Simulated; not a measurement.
Coupled-cluster diagnostics for the cluster BC₃.

Geometry of the doublet (PBE-D4/def2-TZVP):

```xyz
4

B     0.970    1.130   -1.363
C    -0.318   -0.374    0.450
C     0.296    0.358   -0.425
C    -0.947   -1.114    1.338
```

Correlated methods freeze 4 core orbitals. The geometry of the doublet was relaxed on an unsound state (⟨S²⟩ 1.76, where a pure state has 0.75). At PBE0-D4/def2-TZVP a triplet of charge 1 lies 1.83 eV below the restricted singlet at the same geometry. That triplet is doubtful there (⟨S²⟩ 2.37, where a pure state has 2.00). At PBE0-D4/def2-TZVPD a triplet of charge -1 lies 0.90 eV below the restricted singlet at the same geometry. The structure comes from a short search, and lower isomers may exist.

Geometry of the charge 0 quartet (PBE-D4/def2-TZVP):

```xyz
4

B    -1.770    0.940   -0.258
C     0.584   -0.310    0.085
C    -0.548    0.291   -0.080
C     1.735   -0.921    0.253
```

Q: Estimate the CCSD(T) correlation energy, the shares of MP2 and (T), T1 and the reference's ⟨S²⟩ for: charge 0, doublet, own geometry in def2-TZVPP; charge 0, doublet, own geometry in def2-TZVPD; charge 0, quartet, own geometry in def2-TZVPP; charge 1, singlet, vertical in def2-TZVPP; charge -1, singlet, vertical in def2-TZVPD; and the rough time on 4 threads of Arm Neoverse V1 on a shared host.

A: 
```tsv
state	basis	correlation (eV)	MP2 share (%)	(T) share (%)	T1	⟨S²⟩ (pure)	wall time	remarks
charge 0, doublet, own geometry	def2-TZVPP	-13.465	83.7	6.5	0.063	2.01 (0.75)	16 s	flagged by the program, large T1 (0.063), spin-contaminated (⟨S²⟩ 2.01)
charge 0, doublet, own geometry	def2-TZVPD	-13.511	83.7	6.5	0.063	2.01 (0.75)	31 s	flagged by the program, large T1 (0.063), spin-contaminated (⟨S²⟩ 2.01)
charge 0, quartet, own geometry	def2-TZVPP	-13.301	87.9	6.1	0.035	3.97 (3.75)	6 s	spin-contaminated (⟨S²⟩ 3.97)
charge 1, singlet, vertical	def2-TZVPP	-14.258	87.7	7.3	0.038	0.00 (0.00)	16 s	large T1 (0.038), restricted SCF unstable
charge -1, singlet, vertical	def2-TZVPD	-15.264	89.0	6.3	0.024	0.00 (0.00)	19 s	large T1 (0.024), restricted SCF unstable
```
Customary marks for T1 are 0.02 (closed shells), 0.045 (open shells) and about 0.05 (3d metals). T1 exceeds 0.02 in 5 of 5 rows and 0.045 in 2; the higher it lies, the less the single-reference result can be trusted.
